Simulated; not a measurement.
Program: an electronic-structure code.

input.yaml

```yaml
crystal:
  periodic: [false, false, false]
  atoms:
    - { symbol: B, position_ang: [0.103405, -0.509318, -0.120221] }
    - { symbol: H, position_ang: [0.031143, -0.96664, 0.97863] }
    - { symbol: Cl, position_ang: [1.692375, -0.395542, -0.894585] }
    - { symbol: O, position_ang: [-0.97363, -0.119287, -0.834772] }
    - { symbol: H, position_ang: [-1.79815, -0.25386, -0.343701] }
    - { symbol: "N", position_ang: [0.285449, 2.362976, 1.167149] }
    - { symbol: H, position_ang: [1.214086, 2.146754, 0.810614] }
    - { symbol: H, position_ang: [-0.364456, 2.198371, 0.401615] }
    - { symbol: H, position_ang: [0.080278, 1.676948, 1.891074] }
basis:
  gaussian: { orbitals: "6-31G*" }
hamiltonian:
  xc: b3lyp
  dispersion: d4
neb:
  order_check: false
  images: 5
  f_tol: 0.05
  max_iterations: 3
  final_atoms:
    - { symbol: B, position_ang: [0.103405, -0.509318, -0.120221] }
    - { symbol: H, position_ang: [0.031143, -0.96664, 0.97863] }
    - { symbol: Cl, position_ang: [1.692375, -0.395542, -0.894585] }
    - { symbol: O, position_ang: [-0.97363, -0.119287, -0.834772] }
    - { symbol: H, position_ang: [-1.79815, -0.25386, -0.343701] }
    - { symbol: "N", position_ang: [0.285449, 2.362976, 1.167149] }
    - { symbol: H, position_ang: [1.214086, 2.146754, 0.810614] }
    - { symbol: H, position_ang: [-0.364456, 2.198371, 0.401615] }
    - { symbol: H, position_ang: [0.080278, 1.676948, 1.891074] }
  initial_path: idpp
```

Launched with:

```bash
$ dft run input.yaml --threads 1 --pin off --max-ram 2048MiB --backend cpu --events-out ev --progress --plain --runs-dir out
```

Question: Does this input run?

Answer: The program refused the input.

```
Error: invalid value for `neb.final_atoms`: is identical to crystal.atoms — the two endpoints must differ for a path to exist
```

Cost: the B3LYP-D4/6-31G* path search behind this (9 atoms in its input) lasted 0.02 s of wall time on one thread of AMD EPYC 9R45 (Zen 5). The host was shared with other jobs. The program was a development build.
